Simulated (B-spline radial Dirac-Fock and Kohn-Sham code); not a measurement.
X-ray scattering factor of Db⁶⁵⁺

System: Db⁶⁵⁺, configuration 1s2 2s2 2p6 3s2 3p6 3d10 4s2 4p6 4d4 (predicted ground configuration).

Input of the calculation (task.json; shells as n, l, electrons):

```json
{"items": [{
  "Z": 105,
  "q": 65,
  "cfg": [[1, 0, 2], [2, 0, 2], [2, 1, 6], [3, 0, 2], [3, 1, 6], [3, 2, 10], [4, 0, 2], [4, 1, 6], [4, 2, 4]],
  "A": 268,
  "rrms": 5.9599,
  "do": ["scatter"],
  "s": [0.0, 0.08, 0.09, 0.11, 0.14, 0.16, 0.2, 0.24, 0.29, 0.35, 0.43, 0.52, 0.62, 0.75, 0.91, 1.1, 1.34, 1.62, 1.96, 2.37, 2.87, 3.47, 4.2],
  "pz": [0, 0.1, 0.2, 0.3, 0.4, 0.5, 0.6, 0.8, 1.0, 1.2, 1.4, 1.6, 1.8, 2.0, 2.5, 3.0, 4.0, 5.0, 7.0, 10.0, 15.0, 20.0, 30.0, 40.0, 60.0, 100.0],
  "hv_scatter": [2000, 5000, 8047.8, 10000, 20000, 100000, 200000, 500000]
}]}
```

Launch: `python xray_run.py task.json out`

The computed values come from an atomic code on a B-spline grid: configuration-average Dirac-Fock orbitals. f₀ is the Fourier transform of the spherical electron density, S the Waller-Hartree incoherent function, and s = sin θ/λ. The electron scattering factor follows from the Mott-Bethe formula f_e = 0.023934 Å⁻¹·(Z − f₀)/s².

| s (Å⁻¹) | f₀ | S | f_e (Å) |
| --- | --- | --- | --- |
| 0 | 40.000 | 0.000 | – |
| 0.08 | 39.944 | 0.051 | 243.288 |
| 0.09 | 39.929 | 0.064 | 192.272 |
| 0.11 | 39.895 | 0.096 | 128.780 |
| 0.14 | 39.829 | 0.154 | 79.581 |
| 0.16 | 39.778 | 0.201 | 60.978 |
| 0.2 | 39.653 | 0.313 | 39.100 |
| 0.24 | 39.502 | 0.448 | 27.216 |
| 0.29 | 39.277 | 0.650 | 18.704 |
| 0.35 | 38.954 | 0.935 | 12.904 |
| 0.43 | 38.439 | 1.386 | 8.616 |
| 0.52 | 37.753 | 1.976 | 5.952 |
| 0.62 | 36.870 | 2.719 | 4.242 |
| 0.75 | 35.563 | 3.789 | 2.955 |
| 0.91 | 33.762 | 5.207 | 2.059 |
| 1.1 | 31.456 | 6.945 | 1.455 |
| 1.34 | 28.470 | 9.106 | 1.020 |
| 1.62 | 25.147 | 11.475 | 0.728 |
| 1.96 | 21.636 | 14.088 | 0.519 |
| 2.37 | 18.327 | 16.862 | 0.369 |
| 2.87 | 15.435 | 19.693 | 0.260 |
| 3.47 | 12.920 | 22.381 | 0.183 |
| 4.2 | 10.456 | 24.969 | 0.128 |

f₀ starts at the number of electrons, 40, and has fallen to half at s ≈ 2.16 Å⁻¹. The sum of ⟨r²⟩ over the electrons is 1.185 bohr². For an ion f_e diverges as s goes to zero, because of the net charge.
